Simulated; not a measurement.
Md6+, configuration [Rn] 5f9 (the NIST ground configuration). All-electron calculation, Dirac Kohn-Sham, RPBE, spin-unpolarised, spherical densities, point nucleus; open shells are shared between the two j in proportion to 2j + 1. Program: a radial shooting solver on a logarithmic mesh with Libxc functionals.

Spin-orbit splittings of the eigenvalues, e(l+1/2) - e(l-1/2), with zeta = 2 splitting/(2l+1) and mean radii in bohr:

[
 {"shell": "2p", "occ.": "6", "splitting (eV)": "6169", "zeta (eV)": "4113", "<r> j=l-1/2": "0.03875", "<r> j=l+1/2": "0.05031"},
 {"shell": "3p", "occ.": "6", "splitting (eV)": "1456", "zeta (eV)": "970.9", "<r> j=l-1/2": "0.1188", "<r> j=l+1/2": "0.1395"},
 {"shell": "3d", "occ.": "10", "splitting (eV)": "276.9", "zeta (eV)": "110.8", "<r> j=l-1/2": "0.1196", "<r> j=l+1/2": "0.1255"},
 {"shell": "4p", "occ.": "6", "splitting (eV)": "397.3", "zeta (eV)": "264.9", "<r> j=l-1/2": "0.2711", "<r> j=l+1/2": "0.3103"},
 {"shell": "4d", "occ.": "10", "splitting (eV)": "69.95", "zeta (eV)": "27.98", "<r> j=l-1/2": "0.3036", "<r> j=l+1/2": "0.3148"},
 {"shell": "4f", "occ.": "14", "splitting (eV)": "19.56", "zeta (eV)": "5.588", "<r> j=l-1/2": "0.2969", "<r> j=l+1/2": "0.3022"},
 {"shell": "5p", "occ.": "6", "splitting (eV)": "104.4", "zeta (eV)": "69.59", "<r> j=l-1/2": "0.5712", "<r> j=l+1/2": "0.6515"},
 {"shell": "5d", "occ.": "10", "splitting (eV)": "15.59", "zeta (eV)": "6.236", "<r> j=l-1/2": "0.7068", "<r> j=l+1/2": "0.7330"},
 {"shell": "5f", "occ.": "9", "splitting (eV)": "2.639", "zeta (eV)": "0.7539", "<r> j=l-1/2": "0.9349", "<r> j=l+1/2": "0.9548"},
 {"shell": "6p", "occ.": "6", "splitting (eV)": "20.34", "zeta (eV)": "13.56", "<r> j=l-1/2": "1.266", "<r> j=l+1/2": "1.460"}
]

The run behind this took 0.23 s (wall time) on one thread (processor not recorded).
